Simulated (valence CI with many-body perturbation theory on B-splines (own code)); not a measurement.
E1 transitions of Cm80+

Level of theory: valence CI with perturbative core correlation (CI+MBPT): six valence electrons over a frozen Dirac-Fock core [Ne], radial functions for each j: 9 s, 9 p, 8 d, 6 f, 3 g, 1 h, with the one-electron correlation potential Σ1 (screened to all orders), the two-electron term Σ2, the three-electron term Σ3, Breit, model QED; selected single and double excitations, second order for the rest, scaled by the run's own slope (own B-spline code, finite nucleus).

No measured spectrum was set against this ion. As an estimate, large intervals hold to a few tenths of a per cent, small ones and those within an open d or f shell to about a per cent. Among the levels kept, up to 1200 cm⁻¹ of a level comes from second order outside the variational space, and about a tenth of that is noise between levels of different J, which matters for small intervals.

Lines 151 to 187 of 187 in falling wavelength, among levels below 142.55 Ry, chosen from the strongest by gf and those to the six lowest levels. Wavelengths and rates use the calculated energies. Electric multipoles are in the length gauge with retardation, E1 and E2 with the static RPA response of the core. Weak lines are less certain than strong ones. Lines between different terms over intervals too small for the method are left out, as are lines whose strength nearly cancels. The highest levels of a list are the least certain.

Levels are named by their leading jj configuration (3d3/2^4 stands for four electrons in 3d with j = 3/2), which in mixed levels can hold well under half, so a name can repeat and another be missing. Letters in brackets count levels of one name in rising energy.

```
λ vac (Å)                               Upper                           Lower   A (s⁻¹)  S (a.u.) with core polarisation  S without
    7.944  (3s 3p1/2^2 3p3/2^2 3d3/2) J=1 [b]  (3s^2 3p1/2^2 3p3/2 3d3/2) J=0  1.01e+11                         7.50e-05   7.61e-05
    7.942  (3s 3p1/2^2 3p3/2^2 3d3/2) J=1 [b]  (3s^2 3p1/2^2 3p3/2 3d3/2) J=1  2.56e+11                         1.90e-04   1.92e-04
    7.907      (3s^2 3p1/2 3p3/2 3d3/2^2) J=2  (3s^2 3p1/2^2 3p3/2 3d3/2) J=1  1.05e+12                         1.28e-03   1.30e-03
    7.905      (3s^2 3p1/2 3p3/2 3d3/2^2) J=2  (3s^2 3p1/2^2 3p3/2 3d3/2) J=3  1.43e+11                         1.74e-04   1.76e-04
    7.898  (3s^2 3p1/2 3p3/2^2 3d3/2) J=1 [b]      (3s^2 3p1/2^2 3p3/2^2) J=0  2.16e+12                         1.58e-03   1.59e-03
    7.877  (3s 3p1/2^2 3p3/2^2 3d3/2) J=1 [b]  (3s^2 3p1/2^2 3p3/2 3d3/2) J=2  7.18e+12                         5.20e-03   5.25e-03
    7.874  (3s^2 3p1/2 3p3/2^2 3d3/2) J=1 [a]      (3s^2 3p1/2^2 3p3/2^2) J=2  2.70e+12                         1.95e-03   1.97e-03
    7.864      (3s 3p1/2^2 3p3/2^2 3d3/2) J=0  (3s^2 3p1/2^2 3p3/2 3d3/2) J=1  8.17e+12                         1.96e-03   1.98e-03
    7.861  (3s 3p1/2^2 3p3/2^2 3d3/2) J=1 [c]  (3s^2 3p1/2^2 3p3/2 3d3/2) J=0  1.25e+12                         8.98e-04   9.07e-04
    7.860  (3s 3p1/2^2 3p3/2^2 3d3/2) J=1 [c]  (3s^2 3p1/2^2 3p3/2 3d3/2) J=1  8.13e+11                         5.85e-04   5.91e-04
    7.849  (3s 3p1/2^2 3p3/2^2 3d3/2) J=3 [b]  (3s^2 3p1/2^2 3p3/2 3d3/2) J=3  6.44e+12                         1.08e-02   1.09e-02
    7.842      (3s^2 3p1/2 3p3/2 3d3/2^2) J=2  (3s^2 3p1/2^2 3p3/2 3d3/2) J=2  2.27e+12                         2.70e-03   2.73e-03
    7.811  (3s 3p1/2^2 3p3/2^2 3d3/2) J=2 [b]  (3s^2 3p1/2^2 3p3/2 3d3/2) J=1  3.56e+11                         4.18e-04   4.24e-04
    7.809  (3s 3p1/2^2 3p3/2^2 3d3/2) J=2 [b]  (3s^2 3p1/2^2 3p3/2 3d3/2) J=3  8.19e+12                         9.63e-03   9.73e-03
    7.806  (3s^2 3p1/2 3p3/2^2 3d3/2) J=2 [a]      (3s^2 3p1/2^2 3p3/2^2) J=2  4.70e+09                         5.52e-06   5.55e-06
    7.796  (3s 3p1/2^2 3p3/2^2 3d3/2) J=1 [c]  (3s^2 3p1/2^2 3p3/2 3d3/2) J=2  1.27e+12                         8.91e-04   9.01e-04
    7.787  (3s 3p1/2^2 3p3/2^2 3d3/2) J=3 [b]  (3s^2 3p1/2^2 3p3/2 3d3/2) J=2  3.91e+12                         6.38e-03   6.45e-03
    7.760  (3s^2 3p1/2 3p3/2^2 3d3/2) J=1 [b]      (3s^2 3p1/2^2 3p3/2^2) J=2  3.14e+12                         2.17e-03   2.20e-03
    7.756  (3s^2 3p1/2 3p3/2^2 3d3/2) J=3 [a]      (3s^2 3p1/2^2 3p3/2^2) J=2  4.54e+11                         7.32e-04   7.41e-04
    7.748  (3s 3p1/2^2 3p3/2^2 3d3/2) J=2 [b]  (3s^2 3p1/2^2 3p3/2 3d3/2) J=2  9.63e+10                         1.11e-04   1.12e-04
    7.613  (3s^2 3p1/2 3p3/2^2 3d3/2) J=2 [b]      (3s^2 3p1/2^2 3p3/2^2) J=2  1.76e+12                         1.92e-03   1.94e-03
    7.538  (3s^2 3p1/2 3p3/2^2 3d3/2) J=1 [c]      (3s^2 3p1/2^2 3p3/2^2) J=0  3.20e+12                         2.03e-03   2.05e-03
    7.521  (3s^2 3p1/2 3p3/2^2 3d3/2) J=3 [b]      (3s^2 3p1/2^2 3p3/2^2) J=2  2.69e+13                         3.96e-02   4.00e-02
    7.457  (3s^2 3p1/2 3p3/2^2 3d3/2) J=2 [c]      (3s^2 3p1/2^2 3p3/2^2) J=2  4.36e+13                         4.46e-02   4.51e-02
    7.452  (3s^2 3p1/2 3p3/2^2 3d3/2) J=1 [d]      (3s^2 3p1/2^2 3p3/2^2) J=0  3.82e+13                         2.34e-02   2.37e-02
    7.412  (3s^2 3p1/2 3p3/2^2 3d3/2) J=1 [c]      (3s^2 3p1/2^2 3p3/2^2) J=2  3.53e+13                         2.13e-02   2.15e-02
    7.329  (3s^2 3p1/2 3p3/2^2 3d3/2) J=1 [d]      (3s^2 3p1/2^2 3p3/2^2) J=2  2.99e+13                         1.74e-02   1.76e-02
    6.698  (3s^2 3p1/2 3p3/2^2 3d5/2) J=1 [a]      (3s^2 3p1/2^2 3p3/2^2) J=0  4.17e+10                         1.86e-05   1.88e-05
    6.684  (3s^2 3p1/2 3p3/2^2 3d5/2) J=3 [a]      (3s^2 3p1/2^2 3p3/2^2) J=2  7.91e+09                         8.16e-06   8.26e-06
    6.599  (3s^2 3p1/2 3p3/2^2 3d5/2) J=1 [a]      (3s^2 3p1/2^2 3p3/2^2) J=2  4.96e+09                         2.11e-06   2.13e-06
    6.559  (3s^2 3p1/2 3p3/2^2 3d5/2) J=1 [b]      (3s^2 3p1/2^2 3p3/2^2) J=0  2.55e+10                         1.06e-05   1.07e-05
    6.518  (3s^2 3p1/2 3p3/2^2 3d5/2) J=2 [a]      (3s^2 3p1/2^2 3p3/2^2) J=2  3.52e+08                         2.41e-07   2.45e-07
    6.488  (3s^2 3p1/2 3p3/2^2 3d5/2) J=3 [b]      (3s^2 3p1/2^2 3p3/2^2) J=2  4.23e+07                         3.99e-08   3.98e-08
    6.472  (3s^2 3p1/2 3p3/2^2 3d5/2) J=2 [b]      (3s^2 3p1/2^2 3p3/2^2) J=2  5.67e+09                         3.79e-06   3.84e-06
    6.464  (3s^2 3p1/2 3p3/2^2 3d5/2) J=1 [b]      (3s^2 3p1/2^2 3p3/2^2) J=2  4.87e+11                         1.95e-04   1.97e-04
    6.434  (3s^2 3p1/2 3p3/2^2 3d5/2) J=3 [c]      (3s^2 3p1/2^2 3p3/2^2) J=2  3.02e+10                         2.78e-05   2.81e-05
    6.430  (3s^2 3p1/2 3p3/2^2 3d5/2) J=2 [c]      (3s^2 3p1/2^2 3p3/2^2) J=2  1.45e+11                         9.50e-05   9.60e-05
```

Time and hardware: the run behind this took 6.9 min on one thread of Intel Xeon at 2.3 GHz. The host was shared with other jobs, which can slow a run.
